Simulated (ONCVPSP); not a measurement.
## Pseudopotential generation for uranium: ONCV, PBE, fully relativistic.

uranium, optimised norm-conserving Vanderbilt (ONCV), made with ONCVPSP 4.0.1 (PBE, fully relativistic). Core [Xe] 4f14 5d10, reference 5f3 6s2 6p6 6d2 7s1. Waves: 6s+7s: rc 2.70 bohr, ncon 4, nbas 8, qcut 5.1 1/bohr, 3 projectors, debl 0.6 Ha; 6p: rc 1.95 bohr, ncon 4, nbas 8, qcut 5.1 1/bohr, 2 projectors, debl 3.7 Ha; 6d: rc 4.00 bohr, ncon 4, nbas 9, qcut 3.4 1/bohr, 1 projector; 5f: rc 1.10 bohr, ncon 4, nbas 7, qcut 10.3 1/bohr, 3 projectors, debl 2 Ha. Local part: polynomial inside 1.10 bohr (lpopt 5, dvloc0 2 Ha). Core correction: Teter function, fcfact 2.25, rcfact 1.45.

Open shells are filled in proportion to 2j + 1.

Poles of the logarithmic derivatives, all-electron (AE) and pseudo (PS). Narrow ghost or core levels that the grid stepped over were put in at their known energies. s: poles at -1.6, 1.9 (AE) and -1.6, 1.9 (PS) Ha. p3/2: poles at 0.9 (AE) and -1.1, 0.9 (PS) Ha. p1/2: poles at 0.0 (AE) and 0.0 (PS) Ha. d5/2: poles at 0.1, 1.5, 3.8 (AE) and -0.6, 0.1, 1.6, 3.8 (PS) Ha. d3/2: poles at 0.1, 1.5, 3.7 (AE) and -0.3, 0.1, 1.6, 3.9 (PS) Ha. f7/2: poles at 5.0 (AE) and 4.7, 5.0 (PS) Ha. f5/2: poles at 4.8 (AE) and 4.8 (PS) Ha. Test radii: s 2.74, p3/2 1.98, p1/2 1.98, d5/2 4.07, d3/2 4.07, f7/2 1.12, f5/2 1.12 bohr.

- Cutoffs needed: 82 Ha and 157 Ha (the cutoffs (Ha) at which the residual kinetic energy of the hardest occupied pseudo-wave falls to 1 and 0.1 mHa per electron)
- Ghost test: ghosts flagged at negative energy: s at -170.6 eV, p3/2 at -29.3 eV, d5/2 at -16.3 eV, d3/2 at -8.6 eV; GHOST(+) flagged for p1/2 at 30.2 eV, f7/2 at 136.3 eV; a true bound ghost makes a file unfit for plane-wave use
- Configuration tests: 1 of 4 tests not solved or not reliable
- rms error of d²Exc/dni dnj: 7.37 mHa without and 3.97 mHa with the model core

Run time: the ONCVPSP run behind this took 8.3 s of wall time on one thread (processor not recorded).
